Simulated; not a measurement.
Two isomers of C2H6BClOSi: A = `C=C[SiH2]B(O)Cl`, B = `BC(C=O)[SiH2]Cl`.

Program: an electronic-structure code. Geometries: PBE0-D4/def2-TZVP. ΔE: electronic, gas phase. CCSD(T)/CBS adds triple-zeta CCSD(T) − MP2 to the extrapolated MP2 energy (def2 sets, frozen cores). Functionals use def2-TZVPP. Each species was taken in one conformer, which may not be the lowest.

A:

```xyz
12

C    -1.977    0.096    0.480
C    -1.384   -0.106   -0.693
Si    0.456   -0.037   -0.977
B     1.497    0.324    0.728
O     2.437   -0.497    1.235
Cl    1.202    1.807    1.641
H    -1.417    0.337    1.378
H    -3.056    0.039    0.594
H    -2.016   -0.332   -1.551
H     0.781    1.003   -1.995
H     0.913   -1.342   -1.550
H     2.564   -1.293    0.710
```

B:

Z-matrix (Å, degrees):
```
C
C 1 1.500
B 1 1.547 2 116.1
Si 1 1.898 2 107.9 3 -117.8
H 1 1.098 2 112.2 3 131.0
O 2 1.200 1 124.2 3 49.8
H 2 1.110 1 115.0 3 -130.3
H 3 1.196 1 119.1 2 163.4
H 3 1.192 1 120.4 2 -18.5
Cl 4 2.053 1 107.9 2 -54.8
H 4 1.479 1 109.1 2 -171.8
H 4 1.476 1 111.5 2 64.0
```

Problem. Which isomer does CCSD(T)/CBS put lower? Give the gap. (Best estimate.)

Solution. The calculation gave: A, by 29.0 kcal/mol.

Problem. Give E(B) − E(A) in kcal/mol with ωB97M-V, r2SCAN-D4, CCSD/def2-TZVPP, PBE-D4, MP2/def2-TZVPP, PBE0-D4, CCSD(T)/def2-TZVPP. (An estimate is asked.)

Solution. The program gave: ωB97M-V 26.8, r2SCAN-D4 27.4, CCSD/def2-TZVPP 28.1, PBE-D4 28.6, MP2/def2-TZVPP 26.9, PBE0-D4 28.0, CCSD(T)/def2-TZVPP 28.5. None reverses the order clearly.

Largest T1 diagnostic: 0.014.

In def2-TZVPP, CCSD(T) changes the Hartree–Fock value by +4.1 kcal/mol (the triples alone add +0.4 kcal/mol) and MP2 changes it by +2.5 kcal/mol.

Wall-clock times of runs on species here (12 atoms): PBE-D4/def2-TZVPP single point (2 runs), 3.7 to 3.9 s each; PBE0-D4/def2-TZVPP single point (2 runs), 4.8 to 5 s each; r2SCAN-D4/def2-TZVPP single point (2 runs), 7 to 8.5 s each; wB97M-V/def2-TZVPP single point (2 runs), 18 to 19 s each; PBE0-D4/def2-TZVP relaxation (2 runs), 72 to 85 s each; CCSD(T)/def2-TZVPP single point (2 runs), 6.2 to 6.5 min each. They ran on 4 threads of Arm Neoverse V1. The hosts were shared with other jobs. The program was a development build.
